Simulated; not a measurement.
Values are calculated unless marked as measured or tabulated.
All-electron atom: Ga4+ in [Ar] 3d9. Code: a radial shooting solver on a logarithmic mesh with Libxc functionals. Model: scalar-relativistic Kohn-Sham, PW91, spin-polarised, spherical densities, finite nucleus; open shells are filled with parallel spins first; Fermi nuclear charge, rms radius 3.9973 fm.

Unscreened Slater integrals over Kohn-Sham orbitals (hartree). They are taken over the spin-up orbitals.

integral,value
"F0(3d,3d)",1.2420
"F2(3d,3d)",0.58378
"F4(3d,3d)",0.36498
"F0(3d,3p)",1.2884
"F2(3d,3p)",0.61416
"G1(3d,3p)",0.75309
"G3(3d,3p)",0.46126
"F0(3d,3s)",1.3083
"G2(3d,3s)",0.57374
"F0(3p,3p)",1.3488
"F2(3p,3p)",0.67496
"F0(3p,3s)",1.3696
"G1(3p,3s)",0.90636
"F0(3s,3s)",1.3925

Derived for the open shells (J is the average intra-shell exchange parameter used in DFT+U). 3d: Racah B = F2/49 - 5 F4/441 = 0.007776 hartree, C = 35 F4/441 = 0.02897 hartree, C/B = 3.73, F4/F2 = 0.625, J = (F2 + F4)/14 = 0.06777 hartree.

Run time: the run behind this needed 0.23 s on one thread (processor not recorded).
